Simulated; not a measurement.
Correlation energies from several functionals, in hartree. Species: Sb4+ [Kr] 4d10 5s1; Eu+ [Xe] 4f7 6s1; Ra [Rn] 7s2; Rf11+ [Rn] 5f7. Method: non-relativistic Kohn-Sham, PBE, spin-polarised, spherical densities, point nucleus; computed with a radial shooting solver on a logarithmic mesh with Libxc functionals. Every spin shell is full or empty, so the densities are truly spherical. Functionals are evaluated on that one density, not self-consistently.

| functional | Sb4+ | Eu+ | Ra | Rf11+ |
|---|---|---|---|---|
| PW92 | -4.6719 | -6.1351 | -9.1827 | -10.461 |
| VWN5 | -4.6926 | -6.1615 | -9.2186 | -10.501 |
| PZ | -4.6698 | -6.1277 | -9.1939 | -10.468 |
| Wigner | -2.5232 | -3.2316 | -4.7333 | -5.0261 |
| PBE | -2.5920 | -3.4994 | -5.4274 | -6.1804 |
| PBEsol | -2.9291 | -3.9423 | -6.0715 | -6.8931 |
| AM05 | -4.3580 | -5.7469 | -8.6623 | -9.9126 |
| revTPSS | -2.6194 | -3.5348 | -5.4736 | -6.2165 |
| SCAN | -2.5742 | -3.5394 | -5.4679 | -6.2293 |
| B95 | -3.1869 | -4.3199 | -6.7584 | -7.8736 |
| Tao-Mo | -2.5065 | -3.4036 | -5.3085 | -6.0703 |

Cost: 4 timed runs behind this needed 0.19 to 0.3 s of wall time each, on one thread (processor not recorded).
